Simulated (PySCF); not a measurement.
C7H8O2.
Geometry (PBE0-D3(BJ)/def2-SVP, Å), atoms numbered from 1 in this order:
```xyz
17
C7H8O2 angstrom
C     -1.4463    2.4850   -3.5551
C     -0.6115    1.8337   -2.7294
C     -1.0355    1.0473   -1.5924
C     -0.1907    0.3938   -0.7627
C     -0.6138   -0.3886    0.3713
C      0.2445   -1.0271    1.1812
O     -0.2277   -1.7515    2.2401
C      0.6593   -2.3823    3.0320
O      1.8452   -2.3689    2.8975
H     -2.5301    2.4531   -3.4062
H     -1.0754    3.0669   -4.4016
H      0.4691    1.8882   -2.9093
H     -2.1144    0.9867   -1.4039
H      0.8878    0.4558   -0.9528
H     -1.6851   -0.4666    0.5834
H      1.3314   -1.0218    1.0689
H      0.1039   -2.9152    3.8287
```

Linear response at CAM-B3LYP/def2-SVPD (PySCF, frozen core in the response, non-relativistic).

Static isotropic polarisability: 120.68 au (17.88 Å³), principal values 57.1, 80.6, 224.3 au.

Question: What is the polarisability at 1064 nm and at the sodium D line?

Answer: 124.38 au at 1064 nm (+3.1 %), 134.72 au at 589.3 nm (+11.6 %). The rise at 589.3 nm is 3.79 times that at 1064 nm; a pure ω² law gives 3.26. The lowest singlet lies at 269 nm, shorter than both wavelengths.

Question: What is the isotropic C6 coefficient between two such molecules, C6 = (3/π)∫α(iω)² dω?

Answer: 4156 au (Eh·bohr⁶) by a ten-point quadrature over imaginary frequencies, which is 2480 eV·Å⁶ or 240 J·nm⁶/mol.

Question: Which effective excitation energy ω̄ makes London's formula C6 = (3/4)α²ω̄ exact here?

Answer: ω̄ = 4·C6/(3α²) = 0.381 Eh = 10.4 eV. A one-pole form α(ω) = α/(1 − ω²/ω̄²) fitted to the 1064 nm value gives 6.8 eV.

Question: What molar refraction at the D line follows from R = (4π/3)·N_A·α′, with α′ the polarisability volume?

Answer: α′ = 19.96 Å³ gives R = 50.36 cm³/mol, for isolated, non-vibrating species.

Question: What three-body coefficient follows from the one-pole estimate C9 = (3/4)·α·C6?

Answer: 376000 au. This is an estimate from the two numbers above, not a computed integral.

Question: How anisotropic is the static polarisability, by Δα² = ½[(α1 − α2)² + (α2 − α3)² + (α3 − α1)²]?

Answer: Δα = 156.8 au, or 1.30 of the isotropic value.

Question: What n − 1 at the D line would an ideal gas of it have at 273.15 K and 1 atm (2.6868 × 10¹⁹ cm⁻³), by n − 1 = 2π·N·α′?

Answer: 33.70 × 10⁻⁴, a formal value whether or not that pressure can be reached.

Question: How many electrons N does the Slater–Kirkwood formula C6 = (3/4)·√N·α^(3/2) need to give this C6?

Answer: N = (4·C6/3)²/α³ = 17.5; the species has 66 electrons in all.

One conformer stands for the species.

Cost: the TDDFT CAM-B3LYP/def2-SVPD run behind this (17 atoms in its input) needed 3.3 min of wall time on one thread (processor not recorded).
